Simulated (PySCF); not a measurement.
These 2 structures share the formula C9H8S. Computed with PBE0-D3(BJ)/def2-SVP geometry optimisation, gas phase in PySCF 2.14.0. One conformer each; no zero-point energy, no entropy. No frequencies were run at this level. Point groups hold within 0.08 Å.

Problem. Rank from lowest to highest electronic energy at this level (kJ/mol).
A. `[CH:1]#[C:2][c:3]1[cH:4][cH:5][c:6]([S:7][CH3:8])[cH:9][cH:10]1` with C5–C6–S7–C8 180°
B. 6-methylbenzo[b]thiophene (`Cc1ccc2ccsc2c1`)

Solution. B (0.0), A (234.2).

As drawn, the higher has a C≡C bond, which the lower lacks.

```json
{"SMILES": "Cc1ccc2ccsc2c1", "E (Eh)": "-745.07275", "E rel (kJ/mol)": "0.0", "dipole (D)": "0.63", "point group": "–", "A, B, C (MHz)": "2667, 880.2, 664.6"}
{"SMILES": "C#Cc1ccc(SC)cc1", "E (Eh)": "-744.98356", "E rel (kJ/mol)": "234.2", "dipole (D)": "1.72", "point group": "Cs", "A, B, C (MHz)": "4099, 559.4, 493.8"}
```

Of two timed runs behind this (PBE0-D3(BJ)/def2-SVP geometry optimisation; inputs of 18 atoms), the shorter took 89 s of wall time and the longer 3.2 min, on one thread (processor not recorded).
